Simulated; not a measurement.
Reaction (cleavage of the Ge–Ga bond): `C=[CH][GaH][GeH3]` + ethanol → `CC[O][GeH3]` + `C=[CH][GaH2]`

Computed with an electronic-structure code on PBE0-D4/def2-TZVP structures; ΔE is electronic, products minus reactants. CCSD(T)/CBS adds triple-zeta CCSD(T) − MP2 to the extrapolated MP2 energy (def2 sets, frozen cores). Functionals use def2-TZVPP. B3LYP here is the variant with VWN-RPA as its local correlation; programs differ in this. For Ga, Ge outer-core shells are correlated without core-valence functions, which leaves a few kJ/mol of doubt a bond. Scalar relativity is left out up to krypton. Each species was taken in one conformer, which may not be the lowest.

```csv
level,ΔE (kJ/mol)
PBE-D4,30.4
B3LYP-D4,19.1
LC-ωPBE,17.8
HF/def2-TZVPP,0.1
```

(1) What does CCSD(T)/CBS give? (An estimate is asked.)

(2) What do rigid-rotor, harmonic-oscillator terms from PBE0-D4/def2-TZVP frequencies (298.15 K, 1 bar) make of the CCSD(T)/CBS value? (Best estimate.)

Largest T1 diagnostic among the species: 0.013.

Answers

(1) The program gave: +21.0 kJ/mol. The listed levels differ from it by 9.4, -1.9, -3.2, -20.9 kJ/mol.

(2) The program gave: ΔZPE = -8.6 kJ/mol, ΔH = +10.8 kJ/mol, ΔS = -11 J/(mol·K), ΔG = +14.0 kJ/mol. Modes under 50 cm⁻¹ make the entropy rough.

At CCSD(T), def2-SVP lies −12.5 kJ/mol from the extrapolated value and def2-TZVPP −4.2 kJ/mol. In def2-TZVPP, CCSD(T) changes the Hartree–Fock value by +16.7 kJ/mol (the triples alone add +0.6 kJ/mol) and MP2 changes it by +13.6 kJ/mol. From BLYP to BHLYP (50 % exact exchange), in def2-TZVPP and without D4, ΔE moves by −5.9 kJ/mol.

CCSD(T)/CBS has its own doubt, a few kJ/mol and more with outer-core shells, so smaller differences from it don't rank the levels.

Wall-clock times of runs on species here (8 to 12 atoms): PBE-D4/def2-TZVPP single point (4 runs), 1.2 to 2.8 s each; PBE0-D4/def2-TZVPP single point (4 runs), 1.4 to 3.3 s each; PBE0-D4/def2-TZVP relaxation (4 runs), 13 to 74 s each; PBE0-D4/def2-TZVP vibrational analysis (4 runs), 51 s to 2.9 min each. They ran on 2 to 4 threads of various Arm Neoverse and Intel Xeon processors (where recorded). Some hosts were shared, so the times are rough. The program was a development build.
